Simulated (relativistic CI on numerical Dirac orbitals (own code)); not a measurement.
**Level scheme of Hs LXXIV**

Calculated at this level of theory: Dirac-Coulomb-Breit CI, separate exchange-only KLI orbitals for each configuration, a model potential for QED, unscaled Slater integrals (own radial code, finite nucleus).

Configuration list (outside the closed core [Ar] 3d10): 4s²4p⁵, 4s²4p⁴4d, 4s4p⁶, 4s²4p⁴4f, 4s4p⁵4d, 4s4p⁵4f, 4s²4p³4d4f, 4s4p⁴4d², 4p⁶4d, 4p⁶4f, 4s²4p⁴5s, 4s4p⁴4f², 4p⁵4d4f, 4s²4p³4f5s, 4s²4p⁴5p, 4s4p⁴4d5s, 4p⁶5s, 4s²4p⁴5d, 4s4p⁵5s, 4s²4p⁴5f, 4s²4p⁴5g, 4s4p⁵5p, 4p⁵4f5s, 4s4p⁵5d, 4s²4p⁴6s, 4s4p⁵5f, 4s²4p⁴6p, 4s²4p³4d², 4s²4p²4d³, 4s²4p²4d²4f, 4s4p³4d³, 4s4p³4d²4f, 4s²4p²4d²5s, 4p⁵4d², 4p⁴4d³, 4p⁴4d²4f, 4p⁴4d²5s, 4p⁵4d5s, 4p⁴4d4f5s, 4p⁴4d5s², 4s²4p³5s², 4s²4p²4d5s², 4s²4p²4f5s², 4s4p³4d5s², 4s4p³4f5s². Double excitations out of closed p, d and f shells are left out; levels of such configurations are missing from the list, as are those of other unlisted configurations, and high levels can miss mixing partners. These lack a partner that the ground configuration has and come out too high: 4s²4p⁴5p, 4s²4p⁴5d, 4s4p⁵5s, 4s²4p⁴5f, 4s²4p⁴5g.

The lowest level is 4s²4p⁵ ²P°3/2, with 100 % of that term; Hund's rules for 4s²4p⁵ give ²P° with J = 3/2, in agreement.

```
No.  Configuration  Term     J   E (Ry)    %  Landé g  Lifetime (s)
  1         4s²4p⁵   ²P°   3/2   0.0000  100    1.320              
  2       4s²4p⁴4d    ²D   3/2  20.3820   33    1.177      7.90e-11
  3       4s²4p⁴4d    ⁴D   5/2  20.8444   33    1.148      2.98e-11
  4       4s²4p⁴4d    ⁴P   1/2  20.8698   52    1.780      8.52e-12
  5       4s²4p⁴4d    ²F   7/2  20.9741   37    1.096      7.18e-03
  6       4s²4p⁴4d    ²D   3/2  22.0975   66    0.821      5.43e-11
  7       4s²4p⁴4d    ²F   7/2  30.6992   49    1.243      7.00e-08
  8       4s²4p⁴4d    ⁴F   9/2  30.8103   67    1.248      7.34e-08
  9       4s²4p⁴4d    ²P   1/2  31.4210   62    1.099      1.32e-12
 10       4s²4p⁴4d    ²D   5/2  32.4764   56    1.202      1.00e-09
 11       4s²4p⁴4d    ²P   3/2  33.1923   44    1.205      3.62e-13
 12       4s²4p⁴4d    ²D   5/2  33.6201   62    1.196      2.50e-13
 13      4s²4p³4d²   ⁴F°   3/2  41.6232   28    0.894      1.32e-11
 14      4s²4p³4d²   ²F°   5/2  42.1017   24    0.979      8.95e-12
 15      4s²4p³4d²   ⁴D°   1/2  42.1081   48    0.226      5.24e-12
 16      4s²4p³4d²   ²G°   7/2  42.1827   26    1.027      2.04e-11
 17      4s²4p³4d²   ²P°   3/2  43.4195   23    1.340      1.06e-11
 18      4s²4p³4d²   ⁴G°   9/2  51.8194   32    1.165      2.37e-11
 19      4s²4p³4d²   ²F°   7/2  52.0280   22    1.192      5.90e-12
 20      4s²4p³4d²   ⁴D°   5/2  52.5910   26    1.399      1.09e-11
 21      4s²4p³4d²   ²F°   5/2  52.6732   25    1.078      1.38e-12
 22      4s²4p³4d²   ⁴D°   3/2  52.7229   33    1.092      1.07e-12
 23      4s²4p³4d²   ⁴P°   1/2  52.7280   39    1.556      9.98e-13
 24      4s²4p³4d²   ²H°  11/2  52.7906   42    1.130      9.79e-11
 25      4s²4p³4d²   ²F°   7/2  52.9521   29    1.084      2.26e-12
 26      4s²4p³4d²   ²G°   9/2  53.2506   25    1.067      1.82e-12
 27      4s²4p³4d²   ²G°   7/2  53.6919   18    1.114      5.02e-13
 28      4s²4p³4d²   ²F°   5/2  53.9378   24    1.078      4.87e-13
 29      4s²4p³4d²   ²P°   3/2  54.2376   21    1.309      3.34e-13
 30      4s²4p³4d²   ²F°   5/2  54.3769   26    1.024      6.89e-13
```

Energies count from the lowest computed level; ° marks odd parity; lifetimes are radiative, by E1, M1, E2, M2, E3 decay to levels of this space only.

The mean weight of the leading LS term, summed over parents, in these 30 levels is 39 %, and that of the leading jj configuration (from the same eigenvectors) 96 %, so jj coupling describes them better and the LS labels are nominal.

At this charge energies of transitions that change n are usually good to better than 1 %, and those within a shell (Δn = 0) to a few per cent.

LS names give the leading component of a level, which can be under half, so a name can repeat, a term be missing and a line seem to break the LS rules.

The calculation behind this needed 13 s (wall time) on one thread of Intel Xeon 6975P-C (Granite Rapids). The host was shared, so the time is rough.
